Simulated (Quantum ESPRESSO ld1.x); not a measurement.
ld1.x (Quantum ESPRESSO 7.5) input

```
 &input
    atom='Am',
    iswitch=1,
    rel=1,
    lsd=1,
    dft='SLA-VWN',
    config='[Kr] 4d10 4f12 5s0 5p0',
    verbosity='high',
    prefix='ld1',
    max_out_wfc=37,
    file_charge='ld1.rho',
 /
```

Standard output:

```
     Program LD1 v.7.5 starts

     --------------------------- All-electron run ----------------------------

     scalar relativistic calculation

     atomic number is 95.00
     dft =SLA-VWN   lsd =1 sic =0 latt =0  beta=0.20 tr2=1.0E-14
     Exchange-correlation= SLA-VWN
                           (   1   2   0   0   0   0   0)
     mesh =2145 r(mesh) =  99.29777 a.u. xmin = -8.00 dx = 0.00800
     1 Ry =  13.60569312 eV, c = 137.03599908

     n l     nl                  e(Ry)          e(Ha)          e(eV)
     1 0     1S 1( 1.00)   -9324.467382096   -4662.233691048-126865.8417362
     2 0     2S 1( 1.00)   -1841.097226500    -920.548613250 -25049.4038734
     2 1     2P 1( 3.00)   -1527.618876114    -763.809438057 -20784.3136373
     3 0     3S 1( 1.00)    -537.482821985    -268.741410993  -7312.8263348
     3 1     3P 1( 3.00)    -451.078093702    -225.539046851  -6137.2301174
     4 0     4S 1( 1.00)    -203.065708310    -101.532854155  -2762.8497111
     4 1     4P 1( 3.00)    -174.172607780     -87.086303890  -2369.7390519
     3 2     3D 1( 5.00)    -380.476564142    -190.238282071  -5176.6473722
     4 2     4D 1( 5.00)    -146.928013294     -73.464006647  -1999.0574600
     4 3     4F 1( 7.00)    -119.209284143     -59.604642071  -1621.9249375
     5 0     5S 1( 0.00)    -102.779871955     -51.389935977  -1398.3913970
     5 1     5P 1( 0.00)     -91.490841208     -45.745420604  -1244.7963090
     1 0     1S 2( 1.00)   -9324.467902609   -4662.233951304-126865.8488181
     2 0     2S 2( 1.00)   -1841.084507767    -920.542253883 -25049.2308262
     2 1     2P 2( 3.00)   -1527.607195079    -763.803597539 -20784.1547087
     3 0     3S 2( 1.00)    -537.280613845    -268.640306923  -7310.0751529
     3 1     3P 2( 3.00)    -450.863509348    -225.431754674  -6134.3105485
     4 0     4S 2( 1.00)    -202.778060474    -101.389030237  -2758.9360629
     4 1     4P 2( 3.00)    -173.905383608     -86.952691804  -2366.1032818
     3 2     3D 2( 5.00)    -380.305096445    -190.152548223  -5174.3144353
     4 2     4D 2( 5.00)    -146.665680181     -73.332840090  -1995.4882362
     4 3     4F 2( 5.00)    -118.911046858     -59.455523429  -1617.8672125
     5 0     5S 2( 0.00)    -102.646408036     -51.323204018  -1396.5755279
     5 1     5P 2( 0.00)     -91.374118098     -45.687059049  -1243.2082102

     final scf error:  3.0E-15 reached in  26 iterations

     Etot =  -59329.449290 Ry,  -29664.724645 Ha, -807218.280194 eV
     Total magnetization:    2.00 Bohr mag.

     Ekin =   71118.205700 Ry,   35559.102850 Ha,  967612.482210 eV
     Encl = -145765.558260 Ry,  -72882.779130 Ha,-1983241.453581 eV
     Eh   =   16187.060282 Ry,    8093.530141 Ha,  220236.174759 eV
     Exc  =    -869.157012 Ry,    -434.578506 Ha,  -11825.483582 eV

     normalization and overlap integrals

     s(1S/1S) =  1.000000  <r> =   0.0130  <r2> =    0.0002  r(max) =   0.0076
     s(1S/2S) = -0.058826
     s(1S/3S) = -0.025691
     s(1S/4S) = -0.013357
     s(1S/5S) = -0.007788
     s(2S/2S) =  1.000000  <r> =   0.0545  <r2> =    0.0035  r(max) =   0.0459
     s(2S/3S) = -0.017042
     s(2S/4S) = -0.008413
     s(2S/5S) = -0.004838
     s(2P/2P) =  1.000000  <r> =   0.0513  <r2> =    0.0032  r(max) =   0.0397
     s(2P/3P) = -0.012702
     s(2P/4P) = -0.006030
     s(2P/5P) = -0.003497
     s(3S/3S) =  1.000000  <r> =   0.1406  <r2> =    0.0226  r(max) =   0.1298
     s(3S/4S) = -0.006284
     s(3S/5S) = -0.003452
     s(3P/3P) =  1.000000  <r> =   0.1455  <r2> =    0.0246  r(max) =   0.1340
     s(3P/4P) = -0.005160
     s(3P/5P) = -0.002852
     s(4S/4S) =  1.000000  <r> =   0.2988  <r2> =    0.1006  r(max) =   0.2865
     s(4S/5S) = -0.002589
     s(4P/4P) =  1.000000  <r> =   0.3209  <r2> =    0.1167  r(max) =   0.3079
     s(4P/5P) = -0.002206
     s(3D/3D) =  1.000000  <r> =   0.1324  <r2> =    0.0205  r(max) =   0.1097
     s(3D/4D) = -0.003834
     s(4D/4D) =  1.000000  <r> =   0.3277  <r2> =    0.1230  r(max) =   0.3079
     s(4F/4F) =  1.000000  <r> =   0.3120  <r2> =    0.1118  r(max) =   0.2603
     s(5S/5S) =  1.000000  <r> =   0.5564  <r2> =    0.3450  r(max) =   0.5566
     s(5P/5P) =  1.000000  <r> =   0.5988  <r2> =    0.4008  r(max) =   0.6030
     s(1S/1S) =  1.000000  <r> =   0.0130  <r2> =    0.0002  r(max) =   0.0076
     s(1S/2S) = -0.058826
     s(1S/3S) = -0.025697
     s(1S/4S) = -0.013349
     s(1S/5S) = -0.007780
     s(2S/2S) =  1.000000  <r> =   0.0545  <r2> =    0.0035  r(max) =   0.0459
     s(2S/3S) = -0.017046
     s(2S/4S) = -0.008408
     s(2S/5S) = -0.004833
     s(2P/2P) =  1.000000  <r> =   0.0513  <r2> =    0.0032  r(max) =   0.0397
     s(2P/3P) = -0.012706
     s(2P/4P) = -0.006025
     s(2P/5P) = -0.003493
     s(3S/3S) =  1.000000  <r> =   0.1405  <r2> =    0.0226  r(max) =   0.1298
     s(3S/4S) = -0.006283
     s(3S/5S) = -0.003449
     s(3P/3P) =  1.000000  <r> =   0.1455  <r2> =    0.0246  r(max) =   0.1340
     s(3P/4P) = -0.005158
     s(3P/5P) = -0.002850
     s(4S/4S) =  1.000000  <r> =   0.2989  <r2> =    0.1007  r(max) =   0.2865
     s(4S/5S) = -0.002585
     s(4P/4P) =  1.000000  <r> =   0.3210  <r2> =    0.1168  r(max) =   0.3079
     s(4P/5P) = -0.002202
     s(3D/3D) =  1.000000  <r> =   0.1324  <r2> =    0.0205  r(max) =   0.1088
     s(3D/4D) = -0.003831
     s(4D/4D) =  1.000000  <r> =   0.3279  <r2> =    0.1232  r(max) =   0.3079
     s(4F/4F) =  1.000000  <r> =   0.3123  <r2> =    0.1121  r(max) =   0.2603
     s(5S/5S) =  1.000000  <r> =   0.5569  <r2> =    0.3455  r(max) =   0.5566
     s(5P/5P) =  1.000000  <r> =   0.5993  <r2> =    0.4015  r(max) =   0.6030

     ------------------------ End of All-electron run ------------------------
```

Run on one thread of a shared host, so times are rough (Intel(R) Xeon(R) Processor @ 2.60GHz): 0.95 s of CPU time, 0.98 s wall, 26 iterations on 2145 mesh points.
